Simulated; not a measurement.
Species: neutral samarium. Configuration: [Xe] 4f6 6s2 (the NIST ground configuration). Calculated with a radial shooting solver on a logarithmic mesh with Libxc functionals: Dirac Kohn-Sham, OLYP, spin-unpolarised, spherical densities, finite nucleus; open shells are shared between the two j in proportion to 2j + 1; Fermi nuclear charge, rms radius 5.0819 fm.

Unscreened Slater integrals over Kohn-Sham orbitals (hartree). Large and small components are both included.

integral             value
F0(4f7/2,4f7/2)    0.94180
F2(4f7/2,4f7/2)    0.42947
F4(4f7/2,4f7/2)    0.26616
F6(4f7/2,4f7/2)    0.19058
F0(4f7/2,4f5/2)    0.94986
F2(4f7/2,4f5/2)    0.43374
F4(4f7/2,4f5/2)    0.26891
G2(4f7/2,4f5/2)    0.43294
G4(4f7/2,4f5/2)    0.26844
G6(4f7/2,4f5/2)    0.19225
F0(4f7/2,6s1/2)    0.26749
G3(4f7/2,6s1/2)   0.010122
F0(4f7/2,5p3/2)    0.62951
F2(4f7/2,5p3/2)    0.22507
G2(4f7/2,5p3/2)    0.13062
G4(4f7/2,5p3/2)   0.097605
F0(4f5/2,4f5/2)    0.95807
F2(4f5/2,4f5/2)    0.43814
F4(4f5/2,4f5/2)    0.27174
F0(4f5/2,6s1/2)    0.26780
G3(4f5/2,6s1/2)  0.0096947
F0(4f5/2,5p3/2)    0.63224
F2(4f5/2,5p3/2)    0.22402
G2(4f5/2,5p3/2)    0.12817
G4(4f5/2,5p3/2)   0.096105
F0(6s1/2,6s1/2)    0.20501
F0(6s1/2,5p3/2)    0.25862
G1(6s1/2,5p3/2)   0.017816
F0(5p3/2,5p3/2)    0.53549
F2(5p3/2,5p3/2)    0.28771

Run time: the run behind this needed 0.14 s of wall time on one thread (processor not recorded).
